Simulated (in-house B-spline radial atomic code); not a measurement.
Inner levels of dubnium as electrons are removed. A shift is the extra binding of the orbital against the neutral atom ([Rn] 5f14 6d3 7s2). Computed with an all-electron radial atomic-structure program (B-spline basis): non-relativistic Hartree-Fock, average of the configuration, point nuclei.

For ions that NIST doesn't list, the configuration is carried over from the isoelectronic series.

This level leaves out relativity, spin-orbit splitting included, which matters for heavy ions.

| ion | configuration | shift of 2p (eV) | shift of 4p (eV) | shift of 5p (eV) | radius of 2p (bohr) | radius of 4p (bohr) | radius of 5p (bohr) | Σ<r²> (bohr²) | change of density at nucleus (bohr⁻³) |
| --- | --- | --- | --- | --- | --- | --- | --- | --- | --- |
| Db18+ | [Xe] 4f14 5d10 5f7 6s2 | 390.39 | 383.56 | 362.99 | 0.050478 | 0.30383 | 0.61681 | 18.497 | 309.98 |
| Db19+ | [Xe] 4f14 5d10 5f6 6s2 | 426.44 | 418.54 | 394.28 | 0.050479 | 0.30371 | 0.61424 | 17.638 | 348.93 |
| Db20+ | [Xe] 4f14 5d10 5f5 6s2 | 463.44 | 454.33 | 426.12 | 0.050479 | 0.30359 | 0.61163 | 16.819 | 389.14 |
| Db21+ | [Xe] 4f14 5d10 5f4 6s2 | 501.38 | 490.93 | 458.5 | 0.05048 | 0.30345 | 0.60897 | 16.037 | 430.6 |
| Db22+ | [Xe] 4f14 5d10 5f3 6s2 | 540.25 | 528.3 | 491.41 | 0.050481 | 0.3033 | 0.60628 | 15.289 | 473.32 |
| Db23+ | [Xe] 4f14 5d10 5f2 6s2 | 580.04 | 566.45 | 524.85 | 0.050481 | 0.30315 | 0.60356 | 14.572 | 517.28 |
| Db24+ | [Xe] 4f14 5d10 5f1 6s2 | 620.74 | 605.35 | 558.79 | 0.050482 | 0.30298 | 0.60081 | 13.884 | 562.51 |
| Db25+ | [Xe] 4f14 5d10 5f1 6s1 | 650.54 | 633.67 | 585.2 | 0.050481 | 0.30292 | 0.59976 | 12.643 | 268.03 |
| Db26+ | [Xe] 4f14 5d10 5f1 | 680.79 | 662.37 | 611.93 | 0.050481 | 0.30285 | 0.59869 | 11.436 | -38.905 |
| Db27+ | [Xe] 4f14 5d10 | 723.54 | 702.98 | 647.11 | 0.050481 | 0.30266 | 0.59589 | 10.841 | -12.215 |
| Db28+ | [Xe] 4f14 5d9 | 770.83 | 745.88 | 682.56 | 0.05048 | 0.30245 | 0.59289 | 10.32 | 25.318 |
| Db29+ | [Xe] 4f14 5d8 | 818.85 | 789.31 | 718.36 | 0.050479 | 0.30223 | 0.58992 | 9.813 | 63.815 |
| Db30+ | [Xe] 4f14 5d7 | 867.6 | 833.26 | 754.5 | 0.050478 | 0.302 | 0.58698 | 9.3185 | 103.34 |
| Db31+ | [Xe] 4f14 5d6 | 917.08 | 877.73 | 790.99 | 0.050476 | 0.30176 | 0.58407 | 8.8365 | 143.83 |
| Db32+ | [Xe] 4f14 5d5 | 967.27 | 922.71 | 827.82 | 0.050475 | 0.30151 | 0.58119 | 8.3664 | 185.31 |
| Db33+ | [Xe] 4f14 5d4 | 1018.19 | 968.2 | 865 | 0.050473 | 0.30126 | 0.57834 | 7.9079 | 227.81 |
| Db34+ | [Xe] 4f14 5d3 | 1069.82 | 1014.2 | 902.5 | 0.050471 | 0.30099 | 0.57552 | 7.4604 | 271.28 |

Cost: 18 timed runs behind this needed 0.07 to 0.14 s of wall time each (median 0.11 s), on one thread (processor not recorded).
